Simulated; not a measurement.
Total energies of AlMe2(AsH2) (C₂H₈AlAs) from the program at PBE-D4/def2-TZVP, gas phase (1 Eh = 27.2114 eV = 2625.5 kJ/mol). The reference geometry is relaxed at PBE-D4/def2-SVP.

| atom | x (Å) | y (Å) | z (Å) |
| --- | --- | --- | --- |
| Al1 | -0.1474 | 0.0780 | -0.0305 |
| C2 | 1.3007 | 0.5420 | -1.2848 |
| H3 | 0.8822 | 1.0260 | -2.1952 |
| H4 | 1.8820 | -0.3431 | -1.6170 |
| H5 | 2.0108 | 1.2747 | -0.8452 |
| C6 | -0.6336 | -1.7985 | 0.3211 |
| H7 | 0.2325 | -2.3535 | 0.7443 |
| H8 | -0.8963 | -2.3145 | -0.6289 |
| H9 | -1.4852 | -1.9197 | 1.0201 |
| As10 | -1.4956 | 1.8866 | 0.9549 |
| H11 | -1.4210 | 1.1993 | 2.3327 |
| H12 | -0.2292 | 2.7227 | 1.2284 |

```json
{"state": "charge 0 singlet", "geometry": "reference", "energy (Eh)": "-2558.80385"}
{"state": "charge 1 doublet", "geometry": "reference", "energy (Eh)": "-2558.49035"}
{"state": "charge 1 doublet", "geometry": "relaxed at PBE-D4/def2-SVP", "energy (Eh)": "-2558.50844"}
{"state": "free Al atom (doublet)", "geometry": "–", "energy (Eh)": "-242.22759"}
{"state": "free C atom (triplet)", "geometry": "–", "energy (Eh)": "-37.79597"}
{"state": "free H atom (doublet)", "geometry": "–", "energy (Eh)": "-0.49962"}
{"state": "free As atom (quartet)", "geometry": "–", "energy (Eh)": "-2235.47024"}
```

(1) Work out the vertical ionisation energy to the doublet.

(2) How much does the charge 1 doublet relax, and what is the adiabatic ionisation energy?

(3) What is the binding energy per atom against free atoms?

(1) E(charge 1 doublet) − E(charge 0 singlet) = -2558.49035 − (-2558.80385) = 0.31350 Eh = 8.53 eV. For comparison, −ε of the highest occupied level is 5.72 eV at this level, 2.81 eV less.

(2) Relaxation: -2558.49035 − (-2558.50844) = 0.01809 Eh = 0.49 eV. Adiabatic ionisation energy: 0.29541 Eh = 8.04 eV, without zero-point energy. 

(3) Atoms: 1 × (-242.22759) + 2 × (-37.79597) + 8 × (-0.49962) + 1 × (-2235.47024) = -2557.28673 Eh. Binding: -2557.28673 − (-2558.80385) = 1.51712 Eh = 41.28 eV, or 3.44 eV for each of 12 atoms (no zero-point energy, no counterpoise term).

Cost: 3 timed runs behind this (PBE-D4/def2-TZVP single point; inputs of 12 atoms) took 1.8 to 3.4 s of wall time each, on 4 threads of Arm Neoverse V2. Launch command: `dft run in.yaml --threads 4 --pin off --events-out ev --progress --plain --max-ram 3916MiB`. The hosts were shared, and the program was a development build.
